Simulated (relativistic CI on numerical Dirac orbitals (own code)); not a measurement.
Calculated levels, Cf⁴⁶⁺

Calculated at this level of theory: Dirac-Coulomb-Breit CI, orbitals from a KLI potential per configuration, model QED (radiative potential, 1s self-energy scaled to tabulated hydrogen-like ionisation energies), unscaled Slater integrals (own radial code, finite nucleus).

Configuration list (outside the closed core [Ar] 3d10): 4s2 4p6 4d10 4f6, 4s2 4p6 4d9 4f7, 4s2 4p6 4d10 4f5 5s, 4s2 4p5 4d10 4f7, 4s2 4p6 4d10 4f5 5p, 4s2 4p6 4d10 4f4 5s2, 4s2 4p6 4d10 4f4 5s 5p, 4p6 4d10 4f8, 4s2 4p6 4d10 4f5 6p. Levels of other configurations are missing.

The lowest level is 4s2 4p6 4d10 4f6 3P_0, with 42 % of that term; Hund's rules for 4s2 4p6 4d10 4f6 give 7F with J = 0, of which the calculation keeps J, while another term leads.

```csv
No.,Configuration,Term,J,E (eV),%,Next component (%),Landé g
1,4s2 4p6 4d10 4f6,3P,0,0.0000,42,40 5D,
2,4s2 4p6 4d10 4f6,5D,1,15.0334,53,29 7F,1.493
3,4s2 4p6 4d10 4f6,7F,2,22.4578,32,27 5D,1.292
4,4s2 4p6 4d10 4f6,3H,6,23.5269,21,19 3K,1.051
5,4s2 4p6 4d10 4f6,7F,3,25.8371,23,14 3F,1.196
6,4s2 4p6 4d10 4f6,7F,4,28.1447,18,17 5G,1.162
7,4s2 4p6 4d10 4f6,5G,5,28.7294,18,15 3H,1.133
8,4s2 4p6 4d10 4f6,7F,0,33.2099,58,23 3P,
9,4s2 4p6 4d10 4f6,7F,2,35.6309,22,20 5D,1.172
10,4s2 4p6 4d10 4f6,5G,6,37.6563,27,23 5L,1.097
11,4s2 4p6 4d10 4f6,7F,3,38.4672,36,22 3G,1.138
12,4s2 4p6 4d10 4f6,7F,1,40.0345,33,21 3P,1.177
13,4s2 4p6 4d10 4f6,7F,4,40.7568,35,23 3H,1.119
14,4s2 4p6 4d10 4f6,5L,7,41.0782,30,28 3K,1.033
15,4s2 4p6 4d10 4f6,7F,5,41.5614,30,22 3I,1.097
16,4s2 4p6 4d10 4f6,3M,10,43.4601,33,22 1N,1.041
17,4s2 4p6 4d10 4f6,3H,5,43.5404,20,18 3I,1.039
18,4s2 4p6 4d10 4f6,5D,2,43.6584,29,19 5F,1.093
19,4s2 4p6 4d10 4f6,3K,8,44.3821,24,22 1L,1.031
20,4s2 4p6 4d10 4f6,3F,3,45.2179,21,16 5G,1.038
21,4s2 4p6 4d10 4f6,5H,4,45.4586,23,14 3F,1.018
22,4s2 4p6 4d10 4f6,5G,2,46.1396,29,19 3P,1.099
23,4s2 4p6 4d10 4f6,3M,9,46.6958,28,21 5L,1.046
24,4s2 4p6 4d10 4f6,3H,6,46.7522,17,14 5H,1.060
25,4s2 4p6 4d10 4f6,3G,4,47.4364,24,17 5H,1.031
26,4s2 4p6 4d10 4f6,5G,3,48.0922,20,18 5H,1.036
27,4s2 4p6 4d10 4f6,3H,5,48.1082,25,20 5I,1.066
28,4s2 4p6 4d10 4f6,3I,6,48.6360,25,21 3H,1.057
29,4s2 4p6 4d10 4f6,3K,7,49.1683,25,17 3L,1.034
30,4s2 4p6 4d10 4f6,5I,6,49.6054,20,17 3I,1.058
31,4s2 4p6 4d10 4f6,3L,8,49.6527,28,22 5K,1.031
32,4s2 4p6 4d10 4f6,3H,4,50.7762,25,20 3G,0.978
33,4s2 4p6 4d10 4f6,5D,0,52.2485,63,20 3P,
34,4s2 4p6 4d10 4f6,3I,7,52.4731,21,18 5H,1.088
35,4s2 4p6 4d10 4f6,3H,5,52.8013,23,16 3I,1.016
36,4s2 4p6 4d10 4f6,5G,2,53.2269,33,20 3F,0.900
37,4s2 4p6 4d10 4f6,3F,3,53.4408,17,17 3G,1.094
38,4s2 4p6 4d10 4f6,3K,8,55.1112,36,28 5I,1.110
39,4s2 4p6 4d10 4f6,3F,4,55.3381,30,14 5D,1.168
40,4s2 4p6 4d10 4f6,7F,6,55.9445,23,19 3I,1.092
41,4s2 4p6 4d10 4f6,3D,1,56.1895,27,27 7F,0.922
42,4s2 4p6 4d10 4f6,3F,3,56.7643,26,19 5F,1.118
43,4s2 4p6 4d10 4f6,3F,4,56.8821,30,15 5D,1.163
44,4s2 4p6 4d10 4f6,3G,5,57.2921,28,18 5F,1.151
45,4s2 4p6 4d10 4f6,3K,6,58.4750,21,18 1I,1.039
46,4s2 4p6 4d10 4f6,5G,2,58.7596,29,17 7F,1.021
47,4s2 4p6 4d10 4f6,3P,1,58.9181,39,26 5D,1.174
48,4s2 4p6 4d10 4f6,7F,5,58.9779,25,19 3I,1.102
49,4s2 4p6 4d10 4f6,3H,4,59.2585,22,18 3G,1.100
50,4s2 4p6 4d10 4f6,3O,10,59.7270,40,40 5L,1.048
51,4s2 4p6 4d10 4f6,5L,7,60.3777,27,24 5H,1.078
52,4s2 4p6 4d10 4f6,5D,3,60.9684,33,29 5H,1.055
53,4s2 4p6 4d10 4f6,5L,9,61.0862,45,20 3M,1.045
54,4s2 4p6 4d10 4f6,5L,8,61.0866,34,19 3M,1.025
55,4s2 4p6 4d10 4f6,3F,2,61.5133,30,17 5F,1.037
56,4s2 4p6 4d10 4f6,5D,4,62.1498,23,22 5I,1.056
57,4s2 4p6 4d10 4f6,3O,11,62.5152,63,37 3N,1.031
58,4s2 4p6 4d10 4f6,5H,5,63.0626,29,22 5G,1.096
59,4s2 4p6 4d10 4f6,5H,6,63.1561,24,21 3K,1.019
60,4s2 4p6 4d10 4f6,3O,12,63.2130,53,47 1Q,1.037
61,4s2 4p6 4d10 4f6,3I,5,63.3201,24,15 5F,1.055
62,4s2 4p6 4d10 4f6,3D,3,63.7438,31,17 3F,1.124
63,4s2 4p6 4d10 4f6,5G,6,63.9969,34,13 3I,1.129
64,4s2 4p6 4d10 4f6,3K,7,64.1646,37,28 5I,1.072
65,4s2 4p6 4d10 4f6,3H,4,64.3054,31,13 5I,0.950
66,4s2 4p6 4d10 4f6,5P,1,64.3327,36,27 5F,1.432
67,4s2 4p6 4d10 4f6,5K,9,64.4686,34,27 3N,1.066
68,4s2 4p6 4d10 4f6,3K,8,64.8889,39,28 3M,1.051
69,4s2 4p6 4d10 4f6,3P,0,64.9200,46,23 1S,
70,4s2 4p6 4d10 4f6,3D,3,64.9673,22,22 5G,1.000
```

Energies count from the lowest computed level.

The mean weight of the leading LS term, summed over parents, in these 70 levels is 30 %, and that of the leading jj configuration (from the same eigenvectors) 82 %, so jj coupling describes them better and the LS labels are nominal.

At this charge energies of transitions that change n are usually good to better than 1 %, and those within a shell (Δn = 0) to a few per cent.

LS names give the leading component of a level, which can be under half, so a name can repeat, a term be missing and a line seem to break the LS rules.

Run time: the run behind this took 18 s on one thread (processor not recorded).
